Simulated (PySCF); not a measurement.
- geometry from GFN2-xTB
- PBE0/pcSseg-1 with gauge-including orbitals
- code: PySCF 2.14
- no relativistic terms, rapidly exchanging positions averaged, single conformer, in vacuum

Scale: ¹H, ¹³C vs TMS (reference shieldings calculated alike). Shifts are as computed. Against solution values, carbons near 30 ppm lie about +3 ppm off and those near 130 ppm about +5 ppm; carbons on Cl a further +6 ppm (rms about the fit 2.1 ppm; single classes can miss by 10 ppm). Of 1328 compounds with measured shifts, 309 miss one by over three times the rms of a fit or turn the order of signals round; such compounds aren't used in these exercises. Signals without a measured value on file couldn't be tested in this way; 1H shifts scatter by 0.2 ppm about their fit, and single ones miss by 0.5 ppm. Carbons bonded to Cl come out too deshielded.

Q: How many ¹³C and ¹H signals does each give (equivalence by symmetry and fast rotation, but not about amide C–N or C=N bonds)? `ClC1=C[C@@H]2CC[C@H]1C2`, `C=CC(/C=C\Cl)=C/C`, `C=C[C@@H]1C[C@]12C[C@H]2Cl`, `CC1=CC(Cl)=CCC1`

A: ClC1=C[C@@H]2CC[C@H]1C2: 7 C, 9 H; C=CC(/C=C\Cl)=C/C: 7 C, 7 H; C=C[C@@H]1C[C@]12C[C@H]2Cl: 7 C, 9 H; CC1=CC(Cl)=CCC1: 7 C, 5 H.

Run times: 4 timed runs behind this (PBE0/pcSseg-1 NMR shielding; inputs of 17 atoms) took 22 to 32 s of wall time each, on one thread of Arm Neoverse V1 or Arm Neoverse V2 (where recorded). Some hosts were shared, so the times are rough.
